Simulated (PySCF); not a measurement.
A series of related compounds: `[CH3][Ga]([CH3])([CH3])<-[NH3]`, C3H12GaN; `[CH3][Ga]([CH3])([CH3])<-[AsH3]`, C3H12AsGa; Ga(NCMe)Me3 (CC#[N]->[Ga]([CH3])([CH3])[CH3], C5H12GaN); Ga(CNMe)Me3 (SMILES C[N+]#[C-]->[Ga]([CH3])([CH3])[CH3]).

No solvent, one averaged value for each set of equivalent atoms, single conformer, non-relativistic Hamiltonian. Structure optimised with PBE0-D3(BJ)/def2-SVP; B3LYP/pcSseg-1 (pcSseg-2 on Ga) with gauge-including orbitals; PySCF 2.14.

Shifts are taken against calculated references (same method and geometry level): 71Ga vs [Ga(H2O)6]3+.

How does the 71Ga shift change along the series?

## Answers


```json
{"compound": "Ga(NH3)Me3", "change": "base", "δ (ppm)": "507", "HOMO–LUMO gap (eV)": "6.33"}
{"compound": "Ga(AsH3)Me3", "change": "donor: NH3 to AsH3", "δ (ppm)": "562", "HOMO–LUMO gap (eV)": "6.67"}
{"compound": "Ga(NCMe)Me3", "change": "donor: NH3 to NCMe", "δ (ppm)": "519", "HOMO–LUMO gap (eV)": "5.73"}
{"compound": "Ga(CNMe)Me3", "change": "donor: NH3 to CNMe", "δ (ppm)": "434", "HOMO–LUMO gap (eV)": "5.51"}
```

Relativistic effects, spin–orbit coupling among them, are left out; they matter for As, Ga and for the light atoms bonded to it.

Timing: 4 timed runs behind this (B3LYP/pcSseg-1 Ga:pcSseg-2 NMR shielding; inputs of 17 to 19 atoms) needed 21 s to 1.9 min of wall time each, on one thread of various AMD EPYC, Arm Neoverse and Intel Xeon processors. The hosts were shared with other jobs.
